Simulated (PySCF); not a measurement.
$^{33}$S chemical shifts

No solvent model, equivalent nuclei averaged, a single conformation, no relativistic terms. Shieldings: GIAO PBE0/pcSseg-1; GFN2-xTB geometry; PySCF 2.14.0 with density-fitted response routines.

Shieldings were converted by a linear fit to measured shifts: $^{33}$S: δ = 158.28 − 0.937σ (rms 33.3 ppm, 20 shifts vs sulfate, solution or neat liquid). A few per cent of atoms miss by over 2 rms, more outside the fitted compound classes.

Problem. Give the $^{33}$S shifts of `COCc1ccc(S)s1`.

Solution. 
```
                                                compound               environment  δ (ppm)
[CH3:1][O:2][CH2:3][c:4]1[cH:5][cH:6][c:7]([SH:8])[s:9]1  S9: aromatic ring sulfur      -71
[CH3:1][O:2][CH2:3][c:4]1[cH:5][cH:6][c:7]([SH:8])[s:9]1          S8: thiol sulfur     -336
```

Problem. Order these by $^{33}$S shift, lowest first.
A. CC/C(=C/[SiH3])[SiH2]SC
B. CC[C@@H]1CCS(=O)(=O)[C@@H]1F
C. CSC[Si@@H]1CCC[SiH2]1
D. Cc1snnc1Cl
E. C#CSCC

Solution. A (-512 ppm, sulfur bonded to C, Si), C (-381 ppm, sulfide sulfur), E (-321 ppm, sulfide sulfur), B (13 ppm, sulfone sulfur), D (202 ppm, aromatic ring sulfur).

Run times: 6 timed runs behind this (PBE0/pcSseg-1 NMR shielding; inputs of 10 to 22 atoms) took 14 s to 1.9 min of wall time each (median 46 s), on one thread of various Arm Neoverse and Intel Xeon processors (where recorded). Some hosts were shared, so the times are rough.
